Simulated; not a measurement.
Mc I, 115 electrons, occupied as [Rn] 5f14 6d10 7s2 7p3 (a chosen configuration; the ground configuration is not known). All-electron calculation, non-relativistic Kohn-Sham, r2SCAN, spin-polarised, spherical densities, point nucleus; open shells are filled with parallel spins first (spin-orbit coupling, left out, can overturn this in heavy ions); meta-GGA in the generalised Kohn-Sham scheme; relativity is left out, which matters for an element this heavy. Program: a radial shooting solver on a logarithmic mesh with Libxc functionals.

Normalised radial functions P(r) = r R(r), r in bohr:

r,6p down,6d down,7s up
0.0009719,0.0017,0.0000,0.0178
0.001583,0.0043,0.0000,0.0270
0.002559,0.0107,0.0002,0.0386
0.004135,0.0255,0.0008,0.0507
0.006683,0.0573,0.0030,0.0565
0.0108,0.1163,0.0108,0.0421
0.01745,0.1976,0.0353,-0.0070
0.02843,0.2348,0.0999,-0.0758
0.04595,0.0748,0.2105,-0.0710
0.07426,-0.2641,0.2573,0.0699
0.12,-0.1793,-0.0096,0.0920
0.1939,0.4175,-0.3569,-0.1519
0.3159,-0.1070,0.1117,0.0455
0.5106,-0.5369,0.4806,0.1689
0.8251,0.7997,-0.4901,-0.3352
1.333,0.9638,-0.9754,0.0634
2.155,0.2358,-0.4536,0.6835
3.511,0.0121,-0.0712,0.4953
5.673,0.0001,-0.0038,0.1135
9.169,0.0000,0.0000,0.0057

6p down: eigenvalue -77.414 eV, 4 radial nodes at r = 0.0514, 0.138, 0.301, 0.634 bohr, <r> = 1.17 bohr, 90 % of the charge inside 1.65 bohr. 6d down: eigenvalue -28.722 eV, 3 radial nodes at r = 0.119, 0.295, 0.675 bohr, <r> = 1.41 bohr, 90 % of the charge inside 2.06 bohr. 7s up: eigenvalue -11.255 eV, 6 radial nodes at r = 0.0166, 0.0605, 0.145, 0.300, 0.598, 1.28 bohr, <r> = 2.77 bohr, 90 % of the charge inside 4.00 bohr.

Time and hardware: the calculation behind this took 0.5 s on one thread (processor not recorded).
